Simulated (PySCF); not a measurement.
## NQR parameters of In(OMe2)F3, C₂H₆F₃InO

Bonds: In1-O2 2.225 Å, In1-F11 1.958 Å, In1-F12 1.950 Å, In1-F13 1.956 Å, O2-C3 1.418 Å, O2-C4 1.418 Å. C3 carries H5, H6, H7; C4 carries H8, H9, H10.

Method: field gradients with picture change at PBE0/pcSseg-1 (x2c-TZVPall-2c with s functions decontracted on In), two-component X2C with spin–orbit coupling (screened-nuclear two-electron part), isolated molecule, finite nuclei, structure from PBE0-D3(BJ)/def2-SVP; PySCF integrals, density fitting.

Quadrupole moments (barn): 115In 0.77, 17O -0.02558.

**Question.** Give Vzz, the asymmetry η and eQq/h.

**Answer.** 
```csv
nucleus,atoms,Vzz (au),η,eQq/h (MHz)
115In,In1,2.819,0.07,510.1
17O,O2,-2.106,0.69,12.66
```

**Question.** What do the heavy atoms' gradients become without picture change?

**Answer.** 
```
atoms  with picture change  without
  In1                2.819    3.128
```

Vzz in au. Without picture change the untransformed operator acts on decoupled orbitals, whose amplitude near the nucleus is too large.

Time and hardware: the PySCF run behind this (13 atoms in its input) took 3.4 min of wall time on one thread of Arm Neoverse V2, with a peak memory of 1.5 GiB. The host was shared with other jobs.
